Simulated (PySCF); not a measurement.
Job file and geometry (Å, from GFN2-xTB) of an NMR shielding run on SMILES O(C(C)C)[SiH2][As](C)[SiH3], C4H15AsOSi2, GIAO PBE0/pcSseg-1 NMR shielding, non-relativistic, gas phase in PySCF; density fitting, a coarse starting grid and PySCF grid level 2 are the driver's defaults:

```
$ OMP_NUM_THREADS=1 python probes_run.py task.json out

{"job": {"kind": "nmr", "xc": "PBE0", "basis": "pcSseg-1"}, "charge": 0, "multiplicity": 1}
C      2.994950    -0.529549     1.134101
C      2.146451    -0.292727    -0.110737
C      2.350841     1.111568    -0.668418
O      0.800551    -0.475600     0.236637
Si    -0.413368    -0.905048    -0.747596
As    -2.113732    -0.922862     0.797354
C     -3.562389    -1.092429    -0.546684
Si    -2.260691     1.380056     1.084030
H      4.048239    -0.394603     0.904019
H      2.704714     0.171876     1.912559
H      2.836875    -1.539664     1.503597
H      2.416482    -1.029863    -0.880477
H      3.399272     1.277310    -0.900289
H      2.026095     1.845035     0.065997
H      1.762075     1.240341    -1.572844
H     -0.114652    -2.204377    -1.383550
H     -0.538357     0.011298    -1.904288
H     -3.529645    -2.083358    -1.001449
H     -3.469284    -0.352247    -1.341008
H     -4.540007    -0.973702    -0.078253
H     -2.302096     2.150370    -0.172547
H     -1.146924     1.912609     1.876442
H     -3.500152     1.722550     1.803484
```

Task: What does the program print?

Result: 
```
coarse grid: 83136 points
cycle   1  E = -3050.3807034681  dE = -2.613e-01  |g| = 9.883e-01  |ddm| = 4.240e+00
cycle   2  E = -3050.2405945861  dE =  1.401e-01  |g| = 1.224e+00  |ddm| = 1.673e+00
cycle   3  E = -3050.4902015735  dE = -2.496e-01  |g| = 2.592e-01  |ddm| = 1.302e+00
cycle   4  E = -3050.5010105964  dE = -1.081e-02  |g| = 6.269e-02  |ddm| = 2.148e-01
cycle   5  E = -3050.5016728052  dE = -6.622e-04  |g| = 1.692e-02  |ddm| = 6.283e-02
cycle   6  E = -3050.5017481397  dE = -7.533e-05  |g| = 4.643e-03  |ddm| = 2.074e-02
cycle   7  E = -3050.5017538171  dE = -5.677e-06  |g| = 1.076e-03  |ddm| = 4.737e-03
final grid: 173552 points
cycle   8  E = -3050.5018069987  dE = -3.175e-08  |g| = 1.175e-03  |ddm| = 2.686e-03
cycle   9  E = -3050.5018068716  dE =  1.272e-07  |g| = 1.365e-03  |ddm| = 1.917e-03
cycle  10  E = -3050.5018073231  dE = -4.515e-07  |g| = 1.119e-04  |ddm| = 1.052e-03
cycle  11  E = -3050.5018073262  dE = -3.129e-09  |g| = 1.890e-05  |ddm| = 1.145e-04
cycle  12  E = -3050.5018073263  dE = -6.321e-11  |g| = 2.847e-06  |ddm| = 1.431e-05
converged SCF energy = -3050.5018073263

GIAO shielding tensors (ppm)
atom      isotropic    diamagn.    paramagn.     s11        s22        s33       span
  0 C      159.157     247.094     -87.936    139.739    151.350    186.384     46.646
  1 C      115.665     239.330    -123.664     87.854    101.058    158.084     70.230
  2 C      161.815     249.670     -87.856    143.015    157.089    185.340     42.326
  3 O      281.061     404.394    -123.334    241.870    291.065    310.247     68.377
  4 Si     354.750     883.568    -528.818    297.643    324.300    442.307    144.664
  5 As    1913.940    2883.083    -969.144   1734.545   1818.068   2189.205    454.660
  6 C      189.589     247.732     -58.143    182.363    189.547    196.856     14.493
  7 Si     421.187     881.491    -460.305    375.676    408.265    479.619    103.943
  8 H       30.838      28.261       2.577     26.403     28.298     37.814     11.411
  9 H       30.483      30.505      -0.022     27.496     29.415     34.538      7.042
 10 H       30.212      29.785       0.427     26.118     28.523     35.995      9.876
 11 H       27.917      31.084      -3.167     24.665     27.246     31.840      7.175
 12 H       30.774      29.670       1.104     26.307     28.252     37.763     11.457
 13 H       30.643      32.047      -1.404     27.764     29.638     34.527      6.764
 14 H       30.013      32.059      -2.046     25.397     29.665     34.977      9.580
 15 H       26.244      31.565      -5.320     22.421     24.982     31.329      8.909
 16 H       26.207      32.665      -6.458     22.611     26.093     29.918      7.307
 17 H       31.001      29.121       1.880     24.540     27.699     40.764     16.224
 18 H       30.816      30.362       0.454     24.193     29.119     39.136     14.943
 19 H       30.842      27.866       2.976     24.786     27.325     40.415     15.629
 20 H       27.689      30.366      -2.677     24.197     25.486     33.385      9.188
 21 H       27.569      30.596      -3.027     23.310     25.915     33.482     10.172
 22 H       27.570      29.640      -2.069     23.442     24.943     34.326     10.885
```

Relativistic effects, spin–orbit coupling among them, are left out; they matter for As and for the light atoms bonded to it.

Size and cost of the density-fitted run: 249 basis functions, 72 s wall time on 1 thread of an Arm Neoverse V2, shared host; peak memory 1.1 GiB.
